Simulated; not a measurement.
Results of a calculation; reference values are marked as such.
Question: All-electron atom: Ra8+ in [Hg] (the NIST ground configuration). Code: a radial shooting solver on a logarithmic mesh with Libxc functionals. Model: non-relativistic Kohn-Sham, LDA (Slater exchange, Perdew-Wang correlation), spin-unpolarised, spherical densities, point nucleus; relativity is left out, which matters for an element this heavy. Some entries of the table are withheld. Estimate them.

| orbital | occ. | eigenvalue (eV) | <r^2> (bohr^2) |
|---|---|---|---|
| 1s | 2 | -91600.42 | (1) |
| 2s | 2 | -15798.57 | 0.006089 |
| 2p | 6 | -15265.68 | (2) |
| 3s | 2 | -3975.616 | 0.03699 |
| 3p | 6 | -3716.897 | 0.03381 |
| 3d | 10 | -3232.121 | (3) |
| 4s | 2 | -1033.346 | 0.1696 |
| 4p | 6 | -916.2156 | 0.1712 |
| 4d | 10 | (4) | 0.1725 |
| 4f | 14 | -398.0873 | 0.1698 |
| 5s | 2 | -286.3268 | (5) |
| 5p | 6 | -242.7666 | 0.8232 |
| 5d | 10 | -167.7132 | 1.060 |
| 6s | 2 | -109.8830 | (6) |

Answer: 
(1) 1s <r^2> (bohr^2): 0.0003951
(2) 2p <r^2> (bohr^2): 0.004475
(3) 3d <r^2> (bohr^2): 0.02570
(4) 4d eigenvalue (eV): -698.1581
(5) 5s <r^2> (bohr^2): 0.7451
(6) 6s <r^2> (bohr^2): 3.109

Timing: the run behind this needed 0.11 s (wall time) on one thread (processor not recorded).
